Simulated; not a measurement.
All-electron atom: the fermium ion Fm5+ in [Rn] 5f9.

Calculated with a radial shooting solver on a logarithmic mesh with Libxc functionals: scalar-relativistic Kohn-Sham, PBE, spin-unpolarised, spherical densities, point nucleus.

Energy parts (hartree):
total: -34728.1344
kinetic: 42685.4942
electron-nucleus: -89389.4227
Hartree: 12524.1295
exchange-correlation: -548.3354

Orbitals (lengths in bohr, moments of r in powers of bohr; <r^-3> diverges for s and p1/2):
1s: occ. 2; eigenvalue (hartree) -5257.446; <r> 0.01196; <r^2> 0.0002038
2s: occ. 2; eigenvalue (hartree) -1017.883; <r> 0.05020; <r^2> 0.003013
2p: occ. 6; eigenvalue (hartree) -816.3074; <r^-3> 68430; <r> 0.04811; <r^2> 0.002845
3s: occ. 2; eigenvalue (hartree) -265.5034; <r> 0.1299; <r^2> 0.01936
3p: occ. 6; eigenvalue (hartree) -210.6831; <r^-3> 17170; <r> 0.1364; <r^2> 0.02161
3d: occ. 10; eigenvalue (hartree) -169.6362; <r^-3> 1750; <r> 0.1247; <r^2> 0.01815
4s: occ. 2; eigenvalue (hartree) -72.64948; <r> 0.2790; <r^2> 0.08780
4p: occ. 6; eigenvalue (hartree) -54.83394; <r^-3> 4717; <r> 0.3047; <r^2> 0.1054
4d: occ. 10; eigenvalue (hartree) -39.19403; <r^-3> 445.5; <r> 0.3149; <r^2> 0.1139
4f: occ. 14; eigenvalue (hartree) -23.38111; <r^-3> 102.8; <r> 0.3046; <r^2> 0.1077
5s: occ. 2; eigenvalue (hartree) -18.61507; <r> 0.5654; <r^2> 0.3572
5p: occ. 6; eigenvalue (hartree) -12.89678; <r^-3> 1225; <r> 0.6415; <r^2> 0.4616
5d: occ. 10; eigenvalue (hartree) -7.51537; <r^-3> 98.09; <r> 0.7372; <r^2> 0.6162
6s: occ. 2; eigenvalue (hartree) -4.49559; <r> 1.204; <r^2> 1.614
6p: occ. 6; eigenvalue (hartree) -3.04834; <r^-3> 222.0; <r> 1.464; <r^2> 2.391
5f: occ. 9; eigenvalue (hartree) -2.55416; <r^-3> 13.37; <r> 0.9916; <r^2> 1.160
6d: occ. 0; eigenvalue (hartree) -1.76613; <r^-3> 12.22; <r> 1.960; <r^2> 4.307
7s: occ. 0; eigenvalue (hartree) -1.64538; <r> 2.546; <r^2> 7.163

The highest occupied level is 5f at -69.502 eV. For comparison, the ionisation energy in NIST's Atomic Spectra Database is 74 eV (theoretical). In exact Kohn-Sham theory the highest level is minus the ionisation energy, but local and semilocal functionals leave it too shallow, through self-interaction and a potential that decays too fast; potentials with the right tail come closer.

Beside tabulated values, note that spin-unpolarised runs miss the spin-polarisation part of the exchange energy of open shells, and scalar-relativistic runs lack spin-orbit coupling.

Run time: the run behind this took 0.2 s (wall time) on one thread (processor not recorded).
